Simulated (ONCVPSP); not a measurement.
Building the ONCV potential for ytterbium (PBE, scalar-relativistic).

Input for ONCVPSP 4.0.1:

```
# ATOM AND REFERENCE CONFIGURATION
# atsym  z   nc   nv     iexc    psfile
  Yb 70.00    9    5        4      upf
#
#   n    l    f
    1    0    2.00
    2    0    2.00
    2    1    6.00
    3    0    2.00
    3    1    6.00
    3    2   10.00
    4    0    2.00
    4    1    6.00
    4    2   10.00
    4    3   14.00
    5    0    2.00
    5    1    6.00
    5    2    1.00
    6    0    1.00
#
# PSEUDOPOTENTIAL AND OPTIMIZATION
# lmax
    3
#
#   l,   rc,      ep,       ncon, nbas, qcut
    0    1.80    0.00    5    8    5.30
    1    2.00    0.00    4    8    8.00
    2    2.90    0.00    4    9    5.90
    3    0.75    0.00    4    9   18.90
#
# LOCAL POTENTIAL
# lloc, lpopt,  rc(5),   dvloc0
    4    5    0.50   -1.00
#
# VANDERBILT-KLEINMAN-BYLANDER PROJECTORs
# l, nproj, debl
    0    2    1.90
    1    2    1.90
    2    2    2.70
    3    1    3.90
#
# MODEL CORE CHARGE
# icmod, fcfact, rcfact
    0    0.00    0.00
#
# LOG DERIVATIVE ANALYSIS
# epsh1, epsh2, depsh
   -4.00    5.00    0.02
#
# OUTPUT GRID
# rlmax, drl
    6.00    0.01
#
# TEST CONFIGURATIONS
# ncnf
    4
# nvcnf
#   n    l    f
    5
    4    3   14.00
    5    0    2.00
    5    1    6.00
    5    2    0.00
    6    0    2.00
#
    5
    4    3   14.00
    5    0    2.00
    5    1    6.00
    5    2    0.00
    6    0    1.00
#
    5
    4    3   14.00
    5    0    2.00
    5    1    6.00
    5    2    0.00
    6    0    0.00
#
    6
    4    3   14.00
    5    0    2.00
    5    1    6.00
    5    2    0.00
    6    0    0.00
    6    1    1.00
#
```

Command:

```bash
oncvpsp.x < Yb.dat > Yb.out
```

Output (shortened: citation, most of the input echo, consistency checks and plot data are left out):

```
ONCVPSP  (Optimized Norm-Conservinng Vanderbilt PSeudopotential)
scalar-relativistic version 4.0.1

sratom123: lschfb convergence ERROR n,l,iter=   4   3   2
```

The run stopped because the all-electron bound-state solver failed for one shell.

The run took about 0.04 s on one core of a shared server CPU.
